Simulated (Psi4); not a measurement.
C₇H₇O, charge -1, singlet, at a GFN2-xTB geometry (a state made from the parent by changing its charge) (a gas-phase anion, which may not be bound at this level); B3LYP5/STO-3G (Psi4).

Here is a job for Psi4.
```
memory 2 GB

molecule {
-1 1
  C    -2.80440527   -0.31983126   -0.10487125
  C    -1.31030712   -0.14421460   -0.03903161
  C    -0.45842550   -1.24544328    0.02167452
  C     0.90566386   -1.10456067    0.06658548
  C     1.54906595    0.17461857    0.05274247
  O     2.80199305    0.31401844    0.09373218
  C     0.64213935    1.27991363   -0.01033464
  C    -0.72041835    1.11651886   -0.05453417
  H    -3.14599719   -1.06490403    0.61780869
  H    -3.12362154   -0.65598717   -1.09763053
  H    -3.31364917    0.62097561    0.10767569
  H    -0.89468189   -2.24362121    0.03570709
  H     1.53818816   -1.98539958    0.11611069
  H     1.06624796    2.27906348   -0.02166704
  H    -1.36230838    1.99571769   -0.10124677
}

set basis sto-3g

energy('b3lyp5')
print_variables()
```

**Question.** Write the output that Psi4 gives for this input, abridged.

**Answer.** 
```
   => Loading Basis Set <=

    Name: STO-3G
    Role: ORBITAL
    Keyword: BASIS

         ---------------------------------------------------------
                                   SCF
               by Justin Turney, Rob Parrish, Andy Simmonett
                          and Daniel G. A. Smith
                              RKS Reference
         ---------------------------------------------------------

  ==> Geometry <==

    Molecular point group: c1
    Full point group: C1

    Geometry (in Angstrom), charge = -1, multiplicity = 1:

       Center              X                  Y                   Z               Mass
    ------------   -----------------  -----------------  -----------------  -----------------
         C           -2.889873074693    -0.329586628089    -0.108048090172    12.000000000000
         C           -1.395774924693    -0.153969968089    -0.042208450172    12.000000000000
         C           -0.543893304693    -1.255198648089     0.018497679828    12.000000000000
         C            0.820196055307    -1.114316038089     0.063408639828    12.000000000000
         C            1.463598145307     0.164863201911     0.049565629828    12.000000000000
         O            2.716525245307     0.304263071911     0.090555339828    15.994914619570
         C            0.556671545307     1.270158261911    -0.013511480172    12.000000000000
         C           -0.805886154693     1.106763491911    -0.057711010172    12.000000000000
         H           -3.231464994693    -1.074659398089     0.614631849828     1.007825032230
         H           -3.209089344693    -0.665742538089    -1.100807370172     1.007825032230
         H           -3.399116974693     0.611220241911     0.104498849828     1.007825032230
         H           -0.980149694693    -2.253376578089     0.032530249828     1.007825032230
         H            1.452720355307    -1.995154948089     0.112933849828     1.007825032230
         H            0.980780155307     2.269308111911    -0.024843880172     1.007825032230
         H           -1.447776184693     1.985962321911    -0.104423610172     1.007825032230

  Running in c1 symmetry.

  Rotational constants: A =      0.18711  B =      0.05043  C =      0.04002 [cm^-1]
  Rotational constants: A =   5609.36898  B =   1511.91682  C =   1199.79396 [MHz]
  Nuclear repulsion =  332.270278532583291

  Charge       = -1
  Multiplicity = 1
  Electrons    = 58
  Nalpha       = 29
  Nbeta        = 29

  ==> Algorithm <==

[...]
   @DF-RKS iter   5:  -341.49682783150388   -1.02672e-03   2.79589e-04 DIIS/ADIIS
   @DF-RKS iter   6:  -341.49691074107852   -8.29096e-05   1.13991e-04 DIIS/ADIIS
   @DF-RKS iter   7:  -341.49692836587269   -1.76248e-05   5.12554e-05 DIIS
   @DF-RKS iter   8:  -341.49693189616966   -3.53030e-06   2.01383e-05 DIIS
   @DF-RKS iter   9:  -341.49693260209483   -7.05925e-07   2.19721e-06 DIIS
   @DF-RKS iter  10:  -341.49693260807749   -5.98266e-09   7.97340e-07 DIIS
  Energy and wave function converged.

  ==> Post-Iterations <==

   Electrons on quadrature grid:
      Ntotal   =   57.9999931565 ; deviation = -6.844e-06

    Orbital Energies [Eh]
    ---------------------

    Doubly Occupied:

[...]
    Virtual:

[...]
    Final Occupation by Irrep:
              A
    DOCC [    29 ]
    NA   [    29 ]
    NB   [    29 ]

  @DF-RKS Final Energy:  -341.49693260807749

   => Energetics <=

    Nuclear Repulsion Energy =            332.2702785325832906
    One-Electron Energy =               -1136.5257556028620911
    Two-Electron Energy =                 502.7911156296747777
    DFT Exchange-Correlation Energy =     -40.0325711674733924
    Empirical Dispersion Energy =           0.0000000000000000
    VV10 Nonlocal Energy =                  0.0000000000000000
    Total Energy =                       -341.4969326080774863

Computation Completed

Properties will be evaluated at   0.000000,   0.000000,   0.000000 [a0]

Properties computed using the SCF density matrix

 Multipole Moments:

 ------------------------------------------------------------------------------------
     Multipole            Electronic (a.u.)      Nuclear  (a.u.)        Total (a.u.)
 ------------------------------------------------------------------------------------

 L = 1.  Multiply by 2.5417464519 to convert [e a0] to [Debye]
 Dipole X            :          7.6948732           -9.2061126           -1.5112394
 Dipole Y            :          0.8782373           -1.0507939           -0.1725566
 Dipole Z            :          0.2914589           -0.3421913           -0.0507324
 Magnitude           :                                                    1.5219048

 ------------------------------------------------------------------------------------

  Variable Map:
  ----------------------------------------------------------------------------
[...]
  Array Variable Map:
  ----------------------------------------------------------------------------
[...]
[...]
```
